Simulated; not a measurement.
Isolated molecules relaxed with PBE0-D4/def2-TZVP; ΔE leaves out vibrations. CBS: MP2 limit from def2 TZ/QZ plus the TZ coupled-cluster correction, frozen cores. For Ge outer-core shells are correlated without core-valence functions, which leaves a few kJ/mol of doubt a bond. Scalar relativity is left out up to krypton. Each species was taken in one conformer, which may not be the lowest.

Reaction (redistribution): `[CH3][GeH]([CH3])[CH3]` + `O[Si](F)(Cl)Cl` → `[CH3][GeH]([CH3])[Cl]` + `C[Si](O)(F)Cl`

| species | CCSD/CBS(def2) energy (Eh) |
| --- | --- |
| `[CH3][GeH]([CH3])[CH3]` | -2196.28167 |
| `O[Si](F)(Cl)Cl` | -1384.39913 |
| `[CH3][GeH]([CH3])[Cl]` | -2616.23963 |
| `C[Si](O)(F)Cl` | -964.45014 |

Problem. Work out ΔE.

Solution. ΔE = (-2616.23963) + (-964.45014) − (-2196.28167) − (-1384.39913) = -0.00897 Eh = -0.24 eV. CCSD(T)/CBS gives -0.23 eV.

Largest T1 diagnostic among the species: 0.010.

Leaving LDA and LC-ωPBE aside and taking each functional with its dispersion term where it has one, the values, not all of them listed here, spread over 0.06 eV, from BHLYP-D4 to PBE-QIDH. In def2-TZVPP, CCSD(T) changes the Hartree–Fock value by +0.14 eV (the triples alone add +0.01 eV) and MP2 changes it by +0.16 eV. At CCSD(T), def2-SVP lies −0.03 eV from the extrapolated value and def2-TZVPP +0.01 eV.

Wall times of runs on species here (6 to 14 atoms): LC-wPBE/def2-TZVPP single point, 2.3 s on 4 threads; CCSD(T)/def2-TZVPP single point (4 runs), 1.7 to 2.8 min each on 2 to 4 threads. They ran on Arm Neoverse V2 or Intel Xeon Platinum 8488C (where recorded). Some hosts were shared, and the program was a development build.
